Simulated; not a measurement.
Consider the formal exchange of groups at a Zn–B bond: `[BH2][Zn][F]` + `COC(C)C` → `CC(C)[O][Zn][F]` + `BC`.

Gas-phase electronic energies from the program, PBE0-D4/def2-TZVP geometries. CBS: MP2 limit from def2 TZ/QZ plus the TZ coupled-cluster correction, frozen cores. This one scheme is used for every species. DFT in def2-TZVPP. B3LYP here is the variant with VWN-RPA as its local correlation; programs differ in this. Scalar relativity is left out up to krypton. Each species was taken in one conformer, which may not be the lowest.

```tsv
level	ΔE (kJ/mol)
PBE-D4	-111.4
B3LYP	-112.6
CCSD/def2-TZVPP	-120.5
HF/def2-QZVPP	-123.6
```

(1) What does CCSD(T)/CBS give? (Best estimate.)

Largest T1 diagnostic among the species: 0.016.

## Answers

(1) The program gave: -125.0 kJ/mol. The listed levels differ from it by 13.6, 12.4, 4.5, 1.4 kJ/mol.

CCSD(T)/CBS has its own doubt, a few kJ/mol, so smaller differences from it don't rank the levels.

Wall times of runs on species here: CCSD(T)/def2-TZVPP single point (2 runs), 7 s to 14 min each. They ran on 2 to 4 threads of Arm Neoverse V2 (where recorded). Some shared hosts; development build.
